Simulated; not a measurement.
Starting geometry of a relaxation: H8O2Si3 (intended: SMILES O[Si](O)([SiH3])[SiH3]), torsions set: H6-O1-Si2-Si4 = 180 deg, Si4-Si2-O3-H7 = 120 deg, Si5-Si2-Si4-H8 = -120 deg.

```xyz
13

O     -0.1139    -1.4744     1.4026
Si     0.0996    -0.5055     0.0022
O      0.4472    -1.5114    -1.3448
Si     1.7912     0.9130     0.3349
Si    -1.7635     0.6620    -0.3912
H     -0.8726    -2.0713     1.1817
H      0.4405    -2.4322    -0.9802
H      2.8332     0.6767    -0.6750
H      2.3467     0.6994     1.6793
H      1.2957     2.2926     0.2209
H     -1.5716     1.4909    -1.5902
H     -2.0482     1.5256     0.7642
H     -2.8843    -0.2653    -0.6044
```
Charge 0, spin multiplicity 1.

Level of theory: B3LYP (VWN5)/def2-TZVP, restricted as run.

After 29 energy evaluations the energy has fallen by 56.3 kJ/mol and the intended bonds are there. The end point (C2): minimum. The set torsions now read 176, 52, -171°.

Final geometry:
```xyz
13

O     -0.0249    -1.5668     1.2495
Si     0.0279    -0.5249    -0.0429
O      0.1785    -1.3335    -1.4858
Si     1.9283     0.8032     0.4046
Si    -2.0052     0.6512    -0.2863
H     -0.7628    -2.1812     1.3119
H      0.9760    -1.8494    -1.6401
H      3.1604    -0.0259     0.3296
H      1.8509     1.4214     1.7510
H      2.0404     1.8868    -0.6050
H     -2.0072     1.4792    -1.5172
H     -2.2190     1.5436     0.8816
H     -3.1432    -0.3038    -0.3510
```

Bonds are judged by distance (1.2 times the sum of covalent radii, 1.32 for bridging hydrogen, 1.5 where pieces are held stiffly; atoms across a flat four-ring of two O, N, S or halogen bridges, and doubly bridged s-block atoms, are not joined).
